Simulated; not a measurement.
Neutral moscovium, 115 electrons, occupied as [Rn] 5f14 6d10 7s2 7p3 (a chosen configuration; the ground configuration is not known). All-electron calculation, scalar-relativistic Kohn-Sham, BLYP, spin-polarised, spherical densities, point nucleus; open shells are filled with parallel spins first (spin-orbit coupling, left out, can overturn this in heavy ions). Program: a radial shooting solver on a logarithmic mesh with Libxc functionals.

Local quantities along the radius. ELF = 1/(1 + alpha^2) is the electron localisation function; alpha = (tau - tau_W)/tau_unif compares the Pauli kinetic energy density with that of the uniform gas (summed over spins); 4 pi r^2 rho is in e/bohr; r v_xc is r times the local exchange-correlation potential of spin up (hartree bohr). tau is taken from the large components.

| r (bohr) | ELF | alpha | 4 pi r^2 rho | r v_xc |
|---|---|---|---|---|
| 0.0006014 | 1.000 | 0.01040 | 54.58 | -0.1861 |
| 0.0008349 | 1.000 | 0.01390 | 73.53 | -0.2131 |
| 0.00115 | 1.000 | 0.01917 | 96.24 | -0.2455 |
| 0.001583 | 0.999 | 0.02781 | 122.3 | -0.2840 |
| 0.002198 | 0.998 | 0.04368 | 150.0 | -0.3289 |
| 0.003027 | 0.995 | 0.07422 | 173.1 | -0.3757 |
| 0.004168 | 0.981 | 0.1409 | 186.0 | -0.4212 |
| 0.005787 | 0.914 | 0.3075 | 182.9 | -0.4605 |
| 0.007969 | 0.671 | 0.7005 | 166.1 | -0.4880 |
| 0.01097 | 0.370 | 1.305 | 151.8 | -0.5116 |
| 0.01511 | 0.377 | 1.286 | 165.2 | -0.5732 |
| 0.02098 | 0.644 | 0.7431 | 211.9 | -0.7216 |
| 0.02889 | 0.759 | 0.5641 | 243.9 | -0.8455 |
| 0.03979 | 0.566 | 0.8763 | 217.8 | -0.8850 |
| 0.05523 | 0.350 | 1.362 | 192.7 | -0.9127 |
| 0.07606 | 0.619 | 0.7848 | 234.0 | -1.141 |
| 0.1047 | 0.631 | 0.7651 | 223.3 | -1.241 |
| 0.1454 | 0.343 | 1.384 | 167.3 | -1.200 |
| 0.2002 | 0.655 | 0.7256 | 191.1 | -1.483 |
| 0.2758 | 0.556 | 0.8928 | 133.2 | -1.434 |
| 0.3828 | 0.352 | 1.356 | 79.08 | -1.305 |
| 0.5272 | 0.648 | 0.7366 | 78.62 | -1.533 |
| 0.726 | 0.463 | 1.076 | 46.29 | -1.405 |
| 1.008 | 0.509 | 0.9826 | 26.21 | -1.321 |
| 1.388 | 0.554 | 0.8981 | 14.74 | -1.227 |
| 1.911 | 0.473 | 1.056 | 6.611 | -1.087 |
| 2.653 | 0.507 | 0.9856 | 2.575 | -0.9690 |
| 3.654 | 0.613 | 0.7952 | 0.9730 | -0.8271 |
| 5.032 | 0.465 | 1.073 | 0.2693 | -0.5943 |
| 6.985 | 0.100 | 2.994 | 0.03640 | -0.3734 |
| 9.619 | 0.004 | 16.31 | 0.002041 | -0.2320 |

On this mesh the ELF has minima near r = 0.013, 0.055, 0.15, 0.33, 0.85, 2.2 bohr, which separate the shells, and maxima near 0.029 (0.76), 0.089 (0.69), 0.23 (0.69), 0.53 (0.65), 1.2 (0.56), 3.7 (0.61).

Timing: the calculation behind this needed 0.69 s (wall time) on one thread (processor not recorded).
